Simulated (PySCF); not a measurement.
**`C[C@]1(CF)C[C@]1(F)Br`, C₅H₇BrF₂**

Geometry:
| atom | x (Å) | y (Å) | z (Å) |
| --- | --- | --- | --- |
| C1 | 0.447 | -0.873 | -1.214 |
| C2 | -0.018 | -0.093 | -0.006 |
| C3 | -0.394 | -0.964 | 1.176 |
| F4 | -1.522 | -1.689 | 0.878 |
| C5 | -0.801 | 1.190 | -0.207 |
| C6 | 0.596 | 1.238 | 0.309 |
| F7 | 0.789 | 1.580 | 1.606 |
| Br8 | 2.028 | 1.950 | -0.763 |
| H9 | 0.584 | -0.223 | -2.074 |
| H10 | -0.298 | -1.626 | -1.463 |
| H11 | 1.391 | -1.373 | -1.003 |
| H12 | -0.624 | -0.372 | 2.067 |
| H13 | 0.397 | -1.688 | 1.401 |
| H14 | -0.985 | 1.524 | -1.217 |
| H15 | -1.593 | 1.427 | 0.488 |

Theory: PySCF, TDDFT BHandHLYP/def2-SVPD circular dichroism and optical rotation, one conformer, gas phase. Geometry: GFN2-xTB.

The molecule is flexible and this is one conformer; a measurement averages over conformers. The calculation is non-relativistic, which matters for the atoms heavier than Zn. States above about 9.2 eV (minus the energy of the highest occupied orbital) lie near or above the ionisation threshold and depend on the basis.

**Question.** What are the CIP labels of the stereocentres?

**Answer.** C2 R, C6 S.

**Question.** Which excitations and rotatory strengths does the calculation give?

**Answer.** Rotatory strengths R in 10⁻⁴⁰ esu² cm², velocity form and length form (origin at the centre of mass); f in length form.
| state | E (eV) | λ (nm) | f | R (velocity) | R (length) | main |
| --- | --- | --- | --- | --- | --- | --- |
| 1 | 6.08 | 204 | 0.0007 | -2.2 | -1.5 | HOMO→LUMO 0.87 |
| 2 | 6.64 | 187 | 0.003 | -1.0 | -0.8 | HOMO−1→LUMO 0.84 |
| 3 | 7.85 | 158 | 0.099 | +18.9 | +18.8 | HOMO−2→LUMO 0.55, HOMO−3→LUMO 0.18 |
| 4 | 7.93 | 156 | 0.082 | -7.4 | -7.0 | HOMO→LUMO+1 0.53, HOMO−2→LUMO 0.17 |
| 5 | 8.09 | 153 | 0.039 | -40.6 | -39.4 | HOMO−3→LUMO 0.58, HOMO→LUMO+1 0.13 |
| 6 | 8.48 | 146 | 0.083 | -51.0 | -50.6 | HOMO−1→LUMO+1 0.63, HOMO−1→LUMO+2 0.17 |
| 7 | 8.68 | 143 | 0.001 | +2.2 | +1.1 | HOMO→LUMO+2 0.56, HOMO→LUMO+3 0.25 |
| 8 | 8.75 | 142 | 0.010 | +4.9 | +4.9 | HOMO→LUMO+3 0.47, HOMO→LUMO+2 0.17 |
| 9 | 8.89 | 140 | 0.014 | +8.1 | +8.5 | HOMO→LUMO+4 0.77 |
| 10 | 8.96 | 138 | 0.011 | -16.5 | -17.4 | HOMO→LUMO+5 0.33, HOMO→LUMO+7 0.13 |
| 11 | 8.97 | 138 | 0.076 | +123.2 | +122.4 | HOMO−2→LUMO+1 0.65 |
| 12 | 9.28 | 134 | 0.002 | +0.5 | +0.6 | HOMO−1→LUMO+3 0.59, HOMO−1→LUMO+2 0.20 |

Among the states computed, the strongest CD band (largest |R|) is state 11. The largest dissymmetry factor in size, g = 4R/(D+G), with D and G the electric and magnetic dipole strengths, is +0.039 for state 7 (velocity form, f = 0.0007), among bands with |R| over 0.5. The mirror image has the same energies and oscillator strengths and all R with the opposite sign.

The PySCF run behind this (15 atoms in its input) needed 3.3 min (wall time) on one thread of Arm Neoverse N1, with a peak memory of 1.1 GiB. The host was shared with other jobs, which can slow a run.
